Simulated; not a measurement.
Reactions of CH$_{9}$N$_{3}$Sn (`[CH3][Sn]([NH2])([NH2])[NH2]`).

Calculated with an electronic-structure code (gas phase, PBE0-D4/def2-TZVP geometries, no zero-point term in ΔE). CBS: MP2 limit from def2 TZ/QZ plus the TZ coupled-cluster correction, frozen cores. This one scheme is used for every species. Functionals use def2-TZVPP. Open shells (•) are unrestricted, without spin–orbit coupling. Elements past krypton have def2 core potentials. For Ge, Mo, Sn outer-core shells are correlated without core-valence functions, which leaves a few kJ/mol of doubt a bond. Scalar relativity is left out up to krypton. Each species was taken in one conformer, which may not be the lowest.

```
                                                                                                                   reaction  CCSD(T)/CBS(def2) (kJ/mol)
                                              `[CH3][Sn]([NH2])([NH2])[NH2]` → `[CH2]` (triplet) + `[NH2][SnH]([NH2])[NH2]`                         475
    `[CH3][Sn]([NH2])([NH2])[NH2]` + `C[O][Ge]([OH])([F])[Cl]` → `[NH2][Sn]([NH2])([NH2])[F]` + `C[O][Ge]([CH3])([OH])[Cl]`                           ?
                      `[CH3][Sn]([NH2])([NH2])[NH2]` + `[OH][Al]([F])[SH]` → `C[O][Al]([F])[SH]` + `[NH2][SnH]([NH2])[NH2]`                         100
                                                                 `[CH3][Sn]([NH2])([NH2])[NH2]` → CH₃NH₂ + `[NH2][Sn][NH2]`                          54
                                                  `[CH3][Sn]([NH2])([NH2])[NH2]` + H–F → `[NH2][Sn]([NH2])([NH2])[F]` + CH₄                         -87
                                             `[CH3][Sn]([NH2])([NH2])[NH2]` + `CC#CO` → `CC#COC` + `[NH2][SnH]([NH2])[NH2]`                          82
                                                 `[CH3][Sn]([NH2])([NH2])[NH2]` + HCl → `[NH2][Sn]([NH2])([NH2])[Cl]` + CH₄                        -122
`[CH3][Sn]([NH2])([NH2])[NH2]` + `[CH3][Mo](=[O])(=[O])[Cl]` → `[NH2][Sn]([NH2])([NH2])[Cl]` + `[CH3][Mo]([CH3])(=[O])=[O]`                           ?
                                                       `[CH3][Sn]([NH2])([NH2])[NH2]` → `[CH3]`• + `[NH2][Sn]([NH2])[NH2]`•                           ?
                                                                   `[CH3][Sn]([NH2])([NH2])[NH2]` → `NN` + `[CH3][Sn][NH2]`                         209
```

Problem. Fill in the missing values. (An estimate is asked.)

Solution. Computed: `[CH3][Sn]([NH2])([NH2])[NH2]` + `C[O][Ge]([OH])([F])[Cl]` → `[NH2][Sn]([NH2])([NH2])[F]` + `C[O][Ge]([CH3])([OH])[Cl]`: -32.9 kJ/mol; `[CH3][Sn]([NH2])([NH2])[NH2]` + `[CH3][Mo](=[O])(=[O])[Cl]` → `[NH2][Sn]([NH2])([NH2])[Cl]` + `[CH3][Mo]([CH3])(=[O])=[O]`: +34.2 kJ/mol; `[CH3][Sn]([NH2])([NH2])[NH2]` → `[CH3]`• + `[NH2][Sn]([NH2])[NH2]`•: +302.5 kJ/mol.

Largest T1 diagnostic: 0.025, for `[CH3][Mo]([CH3])(=[O])=[O]`, so its coupled-cluster energy is less sure.

Wall times of runs on species here (2 to 14 atoms): PBE0-D4/def2-TZVPP single point (22 runs), 0.15 to 11 s each on 2 to 8 threads, plus one NVIDIA H100 GPU for one of the runs; CCSD(T)/def2-TZVPP single point (22 runs), 0.25 s to 10 min each on 2 to 8 threads, plus one NVIDIA H100 GPU for 5 of the runs; PBE0-D4/def2-TZVP relaxation (22 runs), 0.65 s to 2 min each on 2 to 8 threads, plus one NVIDIA H100 GPU for 4 of the runs; PBE0-D4/def2-TZVP vibrational analysis (16 runs), 1.2 s to 5.1 min each on 2 to 8 threads. They ran on various AMD EPYC, Arm Neoverse and Intel Xeon processors (where recorded). Some hosts and some GPUs were shared, so the times are rough. The program was a development build.
